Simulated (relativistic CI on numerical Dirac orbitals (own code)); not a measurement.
Radial Dirac CI calculation of Cn55+: levels, rates and radial parameters.

Command:

```sh
python run_levels.py task.json out
```

Input:

```
atom Cn  Z=112  charge=55  electrons=57
nucleus A=285  rms_radius_fm=6.0716
hamiltonian dirac-coulomb  breit=on  qed=on  c_scale=1
orbitals kli  potential=per-configuration
slater_scale 1
correlation none
mixing on
configurations
  [Kr] 4d10 4f11
  [Kr] 4d9 4f12
  [Kr] 4d8 4f13
  [Kr] 4d10 4f10 5s
  [Kr] 4d10 4f9 5s2
  [Ar] 3d10 4s2 4p5 4d10 4f12
  [Kr] 4d10 4f10 5p
  [Kr] 4d10 4f9 5s 5p
  [Kr] 4d9 4f11 5s
  [Kr] 4d10 4f10 5d
end
```

Hardware: one thread of Neoverse-V1, on a shared host. Rates were computed among at most 500 levels.

(1) How large is the problem, and how long does it take?

## Answers

(1) 5356 determinants at the lowest M give 5356 levels; 76 SCF iterations in all; about 6.7 s of CPU and 0.24 GiB at the peak.
